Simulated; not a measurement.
Problem. Successive ionisation energies (eV) of one element, from differences of total energies of ions in their ground configurations, starting at charge 40: 1872.0, 1943.5, 2015.9, 2113.6, 2189.1, 2265.6, 2342.8, 2420.9, 2499.8, 2579.5, 3010.5, 3084.5. Calculated with a radial shooting solver on a logarithmic mesh with Libxc functionals: scalar-relativistic Kohn-Sham, r2SCAN, spin-polarised, spherical densities, finite nucleus; open shells are filled with parallel spins first (spin-orbit coupling, left out, can overturn this in heavy ions); meta-GGA in the generalised Kohn-Sham scheme; Fermi nuclear charge, rms radius 5.8153 fm. Which element is it?

Solution. Curium (Z = 96). The first species listed is Cm40+ in [Kr] 4d10 4f10, the last Cm51+ in [Kr] 4d9.

Run times: 13 timed runs behind this took 0.17 to 4.1 s of wall time each (median 0.19 s), on one thread (processor not recorded).
